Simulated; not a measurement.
Cf4+, 94 electrons, occupied as [Hg] 5f8 6p5 7s1 (not the ground configuration). All-electron calculation, scalar-relativistic Kohn-Sham, AM05, spin-polarised, spherical densities, point nucleus; open shells are filled with parallel spins first (spin-orbit coupling, left out, can overturn this in heavy ions). Program: a radial shooting solver on a logarithmic mesh with Libxc functionals.

X-ray form factor f0, the Fourier transform of the density (f0(0) = 94):

sin(theta)/lambda (1/angstrom)  f0 (electrons)
0.05                                    93.097
0.1                                     90.589
0.15                                    86.956
0.2                                     82.722
0.25                                    78.292
0.3                                     73.924
0.4                                     65.902
0.5                                     59.129
0.6                                     53.519
0.8                                     44.799
1                                       38.273
1.25                                    32.008
1.5                                     26.981
2                                       19.538

The run behind this needed 0.55 s of wall time on one thread (processor not recorded).
